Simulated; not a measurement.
Reactions of `BN[Si](C)(O)F`.

Gas-phase electronic energies from the program, PBE0-D4/def2-TZVP geometries. CCSD(T)/CBS is the MP2 limit (def2-TZVPP, def2-QZVPP) plus CCSD(T) − MP2 in def2-TZVPP, frozen cores. This one scheme is used for every species. DFT in def2-TZVPP. For Se outer-core shells are correlated without core-valence functions, which leaves a few kJ/mol of doubt a bond. Scalar relativity is left out up to krypton. Each species was taken in one conformer, which may not be the lowest. Close contacts that the SMILES don't draw, and that count in the energies: O···B 1.66 Å in `BC(O)O`; B···O 1.72 Å in `BOC(B)O`.

| reaction | PBE-D4 (kcal/mol) |
| --- | --- |
| `BN[Si](C)(O)F` + `N=CCl` → `B/N=C\Cl` + `C[Si](N)(O)F` | 0.6 |
| `BN[Si](C)(O)F` + `OBF` → `BOBF` + `C[Si](N)(O)F` | 7.6 |
| `BN[Si](C)(O)F` + `B[SiH2]O` → `BO[SiH2]B` + `C[Si](N)(O)F` | 0.1 |
| `BN[Si](C)(O)F` + `O[SiH2]S` → `BO[SiH2]S` + `C[Si](N)(O)F` | 2.1 |
| `BN[Si](C)(O)F` + `Cl[SiH2][SeH]` → `B[Se][SiH2]Cl` + `C[Si](N)(O)F` | 10.1 |
| `BN[Si](C)(O)F` + `BC(O)O` → `BOC(B)O` + `C[Si](N)(O)F` | 5.7 |
| `BN[Si](C)(O)F` + NH₃ → `C[Si](N)(O)F` + `BN` | -2.5 |

Problem. Give the CCSD(T)/CBS values in the same order. (Estimate.)

Solution. The program gave: 4.7, 5.4, -1.2, 0.7, 10.3, 3.7, -1.7 kcal/mol.

Largest T1 diagnostic: 0.014, for `B/N=C\Cl`.

Wall times of runs on species here (4 to 13 atoms): PBE-D4/def2-TZVPP single point (16 runs), 0.7 to 3.9 s each on 2 to 4 threads, plus one NVIDIA H100 GPU for one of the runs; PBE0-D4/def2-TZVP vibrational analysis (14 runs), 7.5 s to 2.5 min each on 2 to 4 threads. They ran on various AMD EPYC, Arm Neoverse and Intel Xeon processors (where recorded). Some hosts and some GPUs were shared, and the program was a development build.
